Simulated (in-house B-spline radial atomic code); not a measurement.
## Removing one electron from Fm³⁸⁺

Closed shell [Kr] 4d10 4f14 5s2. Computed with a B-spline radial code for spherical atoms: Koopmans values of Dirac-Hartree-Fock plus a diagonal self-energy, in second order or with its direct term screened (direct RPA, with the hole-particle interaction, or full time-dependent Hartree-Fock), linearised in energy; no-pair Dirac-Coulomb Hamiltonian, finite nucleus. Shifts add to the Koopmans value (the ΔSCF shift is orbital relaxation alone); the final value takes TDHF screening with Breit and QED.

Command:
```bash
python run_mb.py task.json out
```
Settings (nuclear radius in fm, box in bohr, cutoff in hartree):
```
basis_form          2
Z                   100
core_configuration  [Kr] 4d10 4f14 5s2
rms_radius          5.88517
mass_number         257
speed_of_light      137.036
box_radius          3.051
lmax                7
intervals           57
virtual_cutoff      40000.0
```

Run time, properties included: 48 s on 1 thread of AMD EPYC 9R45, on a shared host.

Energies in eV:

```json
{"subshell": "5s1/2", "Koopmans": "1553.42", "ΔSCF shift": "-0.533", "second order": "?", "direct RPA": "?", "hole-particle": "?", "TDHF": "?", "Breit + QED": "?", "final": "?"}
```

**Question.** What does the self-energy do to 5s1/2?

**Answer.** It shifts the removal energy by 3.372 eV in second order, 2.668 with direct RPA, 2.864 with the hole-particle term and 2.940 with TDHF screening (quasi-particle weight 0.996); Breit and QED add -3.072 eV. The final value is 1553.29 eV, against 1550 ± 80 eV (NIST, tabulated theory).
